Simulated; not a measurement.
All-electron atom: No CII in 1s1. All-electron calculation, Dirac Kohn-Sham, XLYP, spin-unpolarised, spherical densities, finite nucleus; Fermi nuclear charge, rms radius 5.9 fm (estimated from 0.836 A^(1/3) + 0.57 fm). Program: a radial shooting solver on a logarithmic mesh with Libxc functionals.

Radial electron density D(r) = 4 pi r^2 rho(r):

```
   r/bohr * D(r) (the largest magnitude, 66, reaches the edge; | marks zero)
0.0004929 |     *
0.0005693 |      *
0.0006575 |       *
0.0007593 |         *
0.0008839 |           *
 0.001021 |             *
 0.001179 |               *
 0.001362 |                  *
 0.001572 |                     *
 0.001816 |                         *
 0.002097 |                            *
 0.002422 |                                *
  0.00282 |                                     *
 0.003256 |                                         *
 0.003761 |                                             *
 0.004343 |                                                 *
 0.005016 |                                                    *
 0.005793 |                                                     *
  0.00669 |                                                      *
 0.007726 |                                                     *
 0.008995 |                                                  *
  0.01039 |                                              *
    0.012 |                                        *
  0.01385 |                                 *
    0.016 |                          *
  0.01848 |                   *
  0.02134 |            *
  0.02465 |       *
  0.02869 |   *
  0.03314 | *
  0.03827 |*
   0.0442 *
```

D(r) has 1 maximum, at r = 0.00658 bohr.

The run behind this took 0.03 s of wall time on one thread (processor not recorded).
